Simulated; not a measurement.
Sb XLVII, configuration [He] 2s2 2p1.

Calculated with a radial shooting solver on a logarithmic mesh with Libxc functionals: Dirac Kohn-Sham, PBEsol, spin-unpolarised, spherical densities, finite nucleus; open shells fill j = l - 1/2 first; Fermi nuclear charge, rms radius 4.6802 fm.

Energy parts (eV):
| part | energy |
|---|---|
| total | -97728.768 |
| kinetic | 105629.691 |
| electron-nucleus | -206764.820 |
| Hartree | 4720.217 |
| exchange-correlation | -1313.856 |

Orbitals (lengths in bohr, moments of r in powers of bohr; r(max) is where P^2 peaks; r(90%) holds 90 % of the orbital's charge):
| orbital | occ. | eigenvalue (eV) | r(max) | r(90%) | <r^4> | small-component weight |
|---|---|---|---|---|---|---|
| 1s1/2 | 2 | -34515.43 | 0.01833 | 0.0509 | 3.059e-06 | 3.53e-02 |
| 2s1/2 | 2 | -8171.356 | 0.1005 | 0.178 | 0.0004188 | 8.35e-03 |
| 2p1/2 | 1 | -8021.544 | 0.07647 | 0.157 | 0.0002527 | 8.28e-03 |
| 2p3/2 | 0 | -7731.519 | 0.08072 | 0.163 | 0.0002946 | 7.96e-03 |
| 3s1/2 | 0 | -3493.947 | 0.2591 | 0.390 | 0.009866 | 3.53e-03 |
| 3p1/2 | 0 | -3445.296 | 0.2401 | 0.372 | 0.008065 | 3.50e-03 |
| 3p3/2 | 0 | -3362.340 | 0.2473 | 0.381 | 0.008902 | 3.41e-03 |

The highest occupied level is 2p1/2 at -8021.5 eV. For comparison, the ionisation energy in NIST's Atomic Spectra Database is 8140 eV (theoretical). In exact Kohn-Sham theory the highest level is minus the ionisation energy, but local and semilocal functionals leave it too shallow, through self-interaction and a potential that decays too fast; potentials with the right tail come closer.

Beside tabulated values, note that spin-unpolarised runs miss the spin-polarisation part of the exchange energy of open shells.

Timing: the calculation behind this needed 0.05 s on one thread (processor not recorded).
